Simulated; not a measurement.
Basis sets compared for Me2Al(BH4) (C2H10AlB). Total charge 0; singlet. Geometry r2SCAN-D4/def2-SVP. The program on 4 threads of Arm Neoverse V2 on a shared host; times are rough, and most runs start from earlier orbitals.

```xyz
14

Al    0.064   -0.118    0.121
C    -0.984   -1.736    0.392
C     1.727    0.362    1.012
H     0.098    0.349   -1.589
B    -0.711    1.314   -1.344
H    -0.984    1.296   -0.090
H    -1.875   -1.777   -0.255
H    -0.387   -2.644    0.192
H    -1.331   -1.821    1.437
H     2.520   -0.381    0.813
H     2.110    1.345    0.695
H     1.605    0.392    2.109
H    -0.113    2.342   -1.561
H    -1.738    1.075   -1.933
```

Binding counts from free atoms (Al doublet, C triplet, H doublet, B doublet) in the same basis, without a counterpoise term.

| level | functions | energy (Eh) | HOMO (eV) | LUMO (eV) | binding per atom (eV) | wall time |
| --- | --- | --- | --- | --- | --- | --- |
| PBE-D4/def2-SVP | 110 | -349.0576 | -6.74 | -1.16 | 3.59 | 0.8 s |
| PBE-D4/def2-TZVP | 190 | -349.2655 | -6.80 | -1.22 | 3.58 | 1.2 s |
| r2SCAN-D4/def2-TZVP | 190 | -349.4733 | -7.07 | -0.85 | 3.58 | 2.5 s |
| PBE0-D4/def2-SVP | 110 | -349.1177 | -8.07 | -0.34 | 3.58 | 0.75 s |
| PBE0-D4/def2-TZVP (with forces) | 190 | -349.3186 | -8.08 | -0.38 | 3.56 | 2.4 s |

Estimate the rows for PBE-D4/def2-TZVPD, r2SCAN-D4/def2-TZVPD, PBE0-D4/def2-TZVPD.


```csv
level,functions,energy (Eh),HOMO (eV),LUMO (eV),binding per atom (eV),wall time
PBE-D4/def2-TZVPD,244,-349.2662,-6.81,-1.23,3.58,2.3 s
r2SCAN-D4/def2-TZVPD,244,-349.4738,-7.07,-0.86,3.58,3.8 s
PBE0-D4/def2-TZVPD,244,-349.3191,-8.09,-0.42,3.56,2.5 s
```
